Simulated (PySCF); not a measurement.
From one molecule to another.

First species: C5H6ClNO2.
SMILES with atom numbers: `[CH2:1]=[C:2]([Cl:3])[O:4]/[CH:5]=[CH:6]/[NH:7][CH:8]=[O:9]` (hydrogens: H10, H11 on C1; H12 on C5; H13 on C6; H14 on N7; H15 on C8)

Geometry (GFN2-xTB, Å), atoms numbered from 1 in this order:
```xyz
15
C5H6ClNO2 angstrom
C      3.478   -0.169    1.027
C      2.292    0.409    0.888
Cl     2.058    2.053    1.419
O      1.251   -0.246    0.358
C      0.039    0.338    0.124
C     -0.963   -0.385   -0.372
N     -2.219    0.143   -0.639
C     -3.243   -0.605   -1.128
O     -3.186   -1.779   -1.383
H      3.619   -1.181    0.698
H      4.306    0.349    1.466
H     -0.054    1.391    0.357
H     -0.864   -1.435   -0.600
H     -2.363    1.124   -0.448
H     -4.155    0.001   -1.270
```

Second species: Imidazo[1,2-a]pyridine, C₇H₆N₂.
Atom-mapped SMILES: `[cH:1]1[cH:2][cH:3][n:4]2[cH:5][cH:6][n:7][c:8]2[cH:9]1` (hydrogens: H10 on C1; H11 on C2; H12 on C3; H13 on C5; H14 on C6; H15 on C9)

Cartesian coordinates in Å at the GFN2-xTB level; atoms count from 1:
```
atom  x, y, z in Å
C1     2.0421   -0.4544    0.0675
C2     1.7663    0.8868   -0.2756
C3     0.4809    1.3248   -0.3573
N4    -0.5333    0.4644   -0.1083
C5    -1.8820    0.6269   -0.1173
C6    -2.4105   -0.5990    0.2120
N7    -1.4432   -1.5089    0.4242
C8    -0.3021   -0.8725    0.2323
C9     1.0214   -1.3269    0.3191
H10    3.0687   -0.7795    0.1278
H11    2.5757    1.5702   -0.4744
H12    0.2130    2.3389   -0.6146
H13   -2.3491    1.5624   -0.3470
H14   -3.4441   -0.8683    0.3061
H15    1.1918   -2.3569    0.5836
```

Levels: wB97X-D/def2-SVPD for dipole moment, HOMO energy, LUMO energy, HOMO–LUMO gap, static isotropic polarisability and electronic spatial extent ⟨r²⟩ about the centre of nuclear charge; TDDFT wB97X-D/def2-SVPD for lowest singlet excitation; TDA wB97X-D/def2-SVPD for lowest triplet excitation (Tamm–Dancoff); GFN2-xTB for rotational constant A and rotational constant C. Geometries: GFN2-xTB. Each structure is a single optimised conformer of the isolated species, non-relativistic unless stated; the electronic structure was computed with PySCF and density fitting.

Dipoles, sizes and rotational constants follow the conformer. The torsions of the flexible species, by atom-mapped SMILES:
- `[CH2:1]=[C:2]([Cl:3])[O:4]/[CH:5]=[CH:6]/[NH:7][CH:8]=[O:9]`: C1–C2–O4–C5 -176°, C2–O4–C5–C6 -178°, C5–C6–N7–C8 -179°, C6–N7–C8–O9 0°

Question: Which has the higher S1 energy?

Answer: The first: 5.42 eV against 4.45 eV, a difference of 0.97 eV.

Question: Which has the higher ⟨r²⟩?

Answer: The first: 2301 bohr² against 945 bohr², a difference of 1356 bohr².

Question: Which has the higher HOMO energy?

Answer: The second: -7.90 eV against -8.05 eV, a difference of 0.15 eV.

Question: Which has the higher rotational constant A?

Answer: The first: 4.200 GHz against 4.066 GHz, a difference of 0.134 GHz.

Question: Which of the two has the higher rotational constant C, and by how much?

Answer: The second: 1.226 GHz against 0.439 GHz, a difference of 0.787 GHz.

Question: Which has the higher HOMO–LUMO gap?

Answer: The first: 9.11 eV against 8.50 eV, a difference of 0.61 eV.

Question: Which has the higher LUMO energy?

Answer: The first: 1.06 eV against 0.60 eV, a difference of 0.46 eV.

Question: Which has the higher T1 energy?

Answer: The first: 3.61 eV against 3.22 eV, a difference of 0.39 eV.

On the first: The polarisability is 15.08 Å³ as a volume (1 au = 0.148185 Å³), or 1.34 au for each of the 76 electrons. No computed singlet falls in the visible range (750 to 380 nm, 1.65 to 3.26 eV); S1 lies 2.16 eV above its blue end.

On the second: The vertical singlet–triplet gap S1 − T1 is 1.23 eV (TDDFT singlet less Tamm–Dancoff triplet; S1: HOMO→LUMO, weight 0.93; T1: HOMO→LUMO, weight 0.86).

Time and hardware: of two timed runs behind this (TDDFT wB97X-D/def2-SVPD; inputs of 15 atoms), the shorter took 69 s of wall time and the longer 3.1 min, on one thread of Intel Xeon at 2.5 GHz (where recorded). Some hosts were shared with other jobs.
